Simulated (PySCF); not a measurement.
Spin-rotation constants: Zn(OAc)2 (SMILES CC1[O][Zn]2([O]C(C)=[O]->2)<-[O]=1)

Cartesian coordinates in Å; atom numbers follow the order of the lines, from 1:
```xyz
15

Zn   -0.021    0.004    0.030
O     0.707    0.005    1.849
C     1.841   -0.014    1.312
C     3.078   -0.014    2.162
O     1.935   -0.020    0.061
H     2.875   -0.508    3.107
H     3.353    1.020    2.359
H     3.890   -0.499    1.629
O    -1.333    1.089   -0.938
C    -1.845    0.005   -1.305
C    -3.058    0.004   -2.190
O    -1.347   -1.079   -0.918
H    -3.081    0.911   -2.785
H    -3.941   -0.023   -1.553
H    -3.054   -0.881   -2.818
```

The calculation used GIAO B97-2/def2-SVP (def2-TZVP on Zn) magnetisability, rotational g tensor and spin-rotation constants, non-relativistic, gas phase (PySCF). Geometry: GFN2-xTB.

(1) Give the nuclear spin-rotation constants along the inertial axes (H = +C I·J) beside the isotropic shieldings.

Results:

(1) Rotational constants 6.1909, 0.6516, 0.6515 GHz. A star marks the isotopologue with that one atom substituted, in its own axes.
| atom | isotope | Caa (kHz) | Cbb (kHz) | Ccc (kHz) | mean (kHz) | σ (ppm) |
| --- | --- | --- | --- | --- | --- | --- |
| H6 | 1H | -0.507 | -0.036 | -0.036 | -0.193 | 29.9 |
| H7 | 1H | -0.523 | -0.036 | -0.036 | -0.198 | 29.8 |
| H8 | 1H | -0.527 | -0.035 | -0.035 | -0.199 | 29.9 |
| H13 | 1H | -0.520 | -0.036 | -0.036 | -0.197 | 29.9 |
| H14 | 1H | -0.513 | -0.036 | -0.036 | -0.195 | 29.8 |
| H15 | 1H | -0.524 | -0.036 | -0.036 | -0.198 | 29.9 |
| Zn1 | 67Zn* | 1.396 | 0.226 | 0.226 | 0.616 | 1717.3 |
| O2 | 17O* | -2.240 | -0.152 | -0.152 | -0.848 | 58.6 |
| C3 | 13C* | 2.853 | 0.216 | 0.216 | 1.095 | 13.0 |
| C4 | 13C* | 0.683 | 0.089 | 0.089 | 0.287 | 176.5 |

Where two moments of inertia are equal or nearly so, the constants along those axes are given as their average.
For the geometry as given, no vibrational averaging.

Cost: the PySCF run behind this (15 atoms in its input) took 55 s on one thread of Intel Xeon Platinum 8259CL, with a peak memory of 1.3 GiB. The host was shared, so the time is rough.
